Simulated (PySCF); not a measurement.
Here is a job for PySCF.
```python
from pyscf import gto, scf, dft

mol = gto.M(
    atom='''
C    -0.004161    0.006410    0.418625
C    -0.002093   -0.803829   -0.823336
C     0.018426    0.691366   -0.931558
C    -0.016515    0.039816    1.679741
H    -0.913340   -1.326673   -1.078227
H     0.900249   -1.350230   -1.059838
H     0.937302    1.183945   -1.212994
H    -0.881453    1.207569   -1.231435
H    -0.016700    0.682813    2.521659
''',
    basis='sto-3g',
    charge=0,
    spin=1,
    verbose=4,
)

mf = dft.UKS(mol)
mf.xc = 'blyp'
mf.kernel()
```

Q: Estimate the dipole moment that BLYP/STO-3G in PySCF returns for this input.

A: 0.59 D

Q: What HOMO energy does BLYP/STO-3G give?

A: -2.28 eV

Q: What number of basis functions does BLYP/STO-3G give?

A: 25

Q: Give the Mulliken (on the basis functions themselves) charges in atom order at the level BLYP/STO-3G.

A: C1 -0.05, C2 -0.17, C3 -0.17, C4 -0.09, H5 0.10, H6 0.10, H7 0.09, H8 0.09, H9 0.09

These values belong to the state on which the SCF converged, which isn't shown to be the lowest.
